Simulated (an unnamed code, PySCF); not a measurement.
Gas-phase reaction (SMILES): CO[Si](Br)(Br)Br [tribromo(methoxy)silane] + Cl (HCl) -> Cl[Si](Br)(Br)Br + CO (CH4O); hydrogen chloride cleaves one Si-O bond, a model of a ligand-exchange step.

Structures are relaxed separately at B3LYP-D3(BJ)/def2-TZVP in the unnamed code, one conformer each, not searched for the lowest. Correlated levels leave the core frozen unless marked. Spin-orbit coupling is left out. Frozen are the shells of the preceding noble gas and the d and f shells that filled before the atom's block. No relativistic terms. Basis-set limits of correlation are two-point, X^-3; Hartree-Fock from the larger set. Thermal terms are rigid-rotor harmonic-oscillator values from B3LYP-D3(BJ) frequencies (unnamed code or PySCF) at 298.15 K and 1 atm. 1 Eh = 627.5095 kcal/mol.

```
species           E, CCSD(T)/CBS(def2-TZVPP,def2-QZVPP) (unnamed code) (Eh)  E, wB97M-V/def2-TZVPD (unnamed code) (Eh)  H - E (Eh)
----------------  ---------------------------------------------------  -----------------------------------  ----------
CO[Si](Br)(Br)Br                                          -8122.33817                          -8126.86140     0.05684
Cl (HCl)                                                   -460.37962                           -460.79070     0.01000
Cl[Si](Br)(Br)Br                                          -8467.09713                          -8471.92595     0.01391
CO (CH4O)                                                  -115.61116                           -115.71687     0.05533
```

Problem. Work out ΔE and ΔH at 298.15 K at the first level, then ΔH at the second.

Solution. 
1. ΔE = [(-8467.09713) + (-115.61116)] - [(-8122.33817) + (-460.37962)] = 0.00950 Eh = 6.0 kcal/mol at CCSD(T)/CBS(def2-TZVPP,def2-QZVPP).
2. The terms H - E add up to 0.00240 Eh, so ΔH = (0.00950 + (0.00240))×627.5095 = 7.5 kcal/mol.
3. At wB97M-V/def2-TZVPD the same steps give ΔE = 5.8 and ΔH = 7.3 kcal/mol, a shift of -0.2 from the first level.
4. These values are not checked against measurement here, since the tables used lack a sound gas-phase enthalpy of formation for at least one species.
